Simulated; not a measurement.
Lv, 116 electrons, occupied as [Rn] 5f14 6d10 7s1.5 7p4 7d0.5 (fractional occupations, a model configuration). Calculated with a radial shooting solver on a logarithmic mesh with Libxc functionals: non-relativistic Kohn-Sham, MS2 meta-GGA, spin-unpolarised, spherical densities, point nucleus; meta-GGA in the generalised Kohn-Sham scheme; relativity is left out, which matters for an element this heavy.

Local quantities along the radius. ELF = 1/(1 + alpha^2) is the electron localisation function; alpha = (tau - tau_W)/tau_unif compares the Pauli kinetic energy density with that of the uniform gas; s = |grad rho|/(2 (3 pi^2)^(1/3) rho^(4/3)) is the reduced gradient.

| r (bohr) | ELF | alpha | s |
|---|---|---|---|
| 0.0004332 | 0.999 | 0.02419 | 0.3716 |
| 0.000621 | 0.999 | 0.02564 | 0.3770 |
| 0.0008901 | 0.999 | 0.02789 | 0.3849 |
| 0.001276 | 0.999 | 0.03145 | 0.3963 |
| 0.001829 | 0.999 | 0.03740 | 0.4131 |
| 0.002621 | 0.998 | 0.04796 | 0.4380 |
| 0.003757 | 0.995 | 0.06853 | 0.4752 |
| 0.005385 | 0.987 | 0.1139 | 0.5299 |
| 0.007718 | 0.950 | 0.2301 | 0.6045 |
| 0.01106 | 0.761 | 0.5603 | 0.6699 |
| 0.01586 | 0.397 | 1.234 | 0.5814 |
| 0.02255 | 0.398 | 1.231 | 0.3160 |
| 0.03232 | 0.666 | 0.7084 | 0.2838 |
| 0.04632 | 0.610 | 0.7994 | 0.3998 |
| 0.06639 | 0.399 | 1.228 | 0.2934 |
| 0.09516 | 0.629 | 0.7683 | 0.2492 |
| 0.1364 | 0.457 | 1.091 | 0.3672 |
| 0.1955 | 0.548 | 0.9081 | 0.1842 |
| 0.2802 | 0.610 | 0.8004 | 0.4812 |
| 0.4016 | 0.345 | 1.378 | 0.1723 |
| 0.5757 | 0.694 | 0.6646 | 0.3864 |
| 0.8251 | 0.325 | 1.443 | 0.4633 |
| 1.183 | 0.692 | 0.6670 | 0.4582 |
| 1.695 | 0.371 | 1.302 | 0.8249 |
| 2.43 | 0.386 | 1.262 | 0.6755 |
| 3.483 | 0.669 | 0.7028 | 1.093 |
| 4.992 | 0.139 | 2.484 | 2.345 |
| 7.155 | 0.004 | 15.76 | 2.633 |
| 10.26 | 0.007 | 12.02 | 1.515 |
| 14.7 | 0.006 | 13.29 | 2.783 |
| 21.07 | 0.001 | 29.90 | 6.917 |
| 30.2 | 0.000 | 156.8 | 23.68 |

On this mesh the ELF has minima near r = 0.019, 0.066, 0.16, 0.34, 0.83, 2.0 bohr, which separate the shells, and maxima near 0.039 (0.69), 0.095 (0.63), 0.23 (0.70), 0.58 (0.69), 1.2 (0.69), 3.5 (0.67).

The calculation behind this needed 0.18 s of wall time on one thread (processor not recorded).
